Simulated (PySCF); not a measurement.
**Deuteron quadrupole couplings in `C=C(C)[C@@H](C)C[SiH](F)F`**

Species: C6H12F2Si.
Geometry (GFN2-xTB, Å), atoms numbered from 1 in this order:
```xyz
21
C6H12F2Si angstrom
C     -1.0685    1.5694   -0.9869
C     -0.8997    0.3849   -0.4194
C     -1.5227   -0.8541   -0.9875
C     -0.0547    0.2363    0.8235
C     -0.8103   -0.4675    1.9519
C      1.2544   -0.5103    0.5140
Si     2.2517    0.2399   -0.9025
F      2.6001    1.7669   -0.5715
F      3.7089   -0.4313   -0.9141
H     -0.6282    2.4642   -0.5811
H     -1.6557    1.6937   -1.8814
H     -0.7775   -1.6347   -1.1281
H     -1.9880   -0.6420   -1.9466
H     -2.2884   -1.2383   -0.3148
H      0.2076    1.2432    1.1646
H     -1.0095   -1.5064    1.6998
H     -1.7562    0.0337    2.1451
H     -0.2192   -0.4485    2.8651
H      1.0286   -1.5574    0.3034
H      1.8694   -0.5123    1.4192
H      1.7492    0.1878   -2.2534
```

Level: PBE0/pcSseg-1 (PySCF, non-relativistic); Q(2H) = 0.00286 b; rigid geometry, the same for H and D, with no vibrational averaging.

Question: Rank these positions by the coupling χzz of a deuteron there, largest first.
A. H20 (methylene hydrogen)
B. H18 (methyl hydrogen)
C. H21 (Si–H hydrogen)
D. H10 (vinylic hydrogen)
E. H15 (methine hydrogen)

Answer: D (226 kHz), B (212 kHz), A (205 kHz), E (196 kHz), C (116 kHz).

Question: Give the electric field gradient Vzz (the principal value of largest size), its asymmetry and the 2H coupling at each hydrogen.

Answer: 
| atom | bonded to | bond length (Å) | Vzz (au) | η | χzz (kHz) |
| --- | --- | --- | --- | --- | --- |
| H10 | C1 | 1.077 | 0.3368 | 0.06 | 226 |
| H11 | C1 | 1.077 | 0.3371 | 0.06 | 227 |
| H12 | C3 | 1.088 | 0.3145 | 0.03 | 211 |
| H13 | C3 | 1.087 | 0.3150 | 0.03 | 212 |
| H14 | C3 | 1.089 | 0.3120 | 0.02 | 210 |
| H15 | C4 | 1.095 | 0.2916 | 0.01 | 196 |
| H16 | C5 | 1.087 | 0.3146 | 0.02 | 211 |
| H17 | C5 | 1.088 | 0.3140 | 0.01 | 211 |
| H18 | C5 | 1.088 | 0.3148 | 0.02 | 212 |
| H19 | C6 | 1.092 | 0.3100 | 0.02 | 208 |
| H20 | C6 | 1.094 | 0.3048 | 0.02 | 205 |
| H21 | Si7 | 1.442 | 0.1722 | 0.02 | 116 |

Question: Average by the element that carries the hydrogen.

Answer: on C: 212 kHz over 11 positions, mean bond length 1.087 Å; on Si: 116 kHz over 1 position, mean bond length 1.442 Å.

Question: How does χzz go with the bond length over the 11 C–H bonds?

Answer: A straight-line fit has a slope of -14.2 kHz for each 0.01 Å, with a correlation coefficient of -0.97, over lengths from 1.077 to 1.095 Å. The longer bonds have the smaller couplings here.

Geometry: GFN2-xTB, one conformer, isolated molecule. GFN2-xTB bond lengths can be off by several hundredths of an ångström, more for odd bonds, and the gradients follow them. With so small a basis the couplings can be 20 % off.

The run behind these numbers computed NMR shieldings as well. The run took 63 s on Arm Neoverse V1, one thread, shared host with 32 logical CPUs at a one-minute load of 22, and the process peaked at 0.90 GiB of memory.
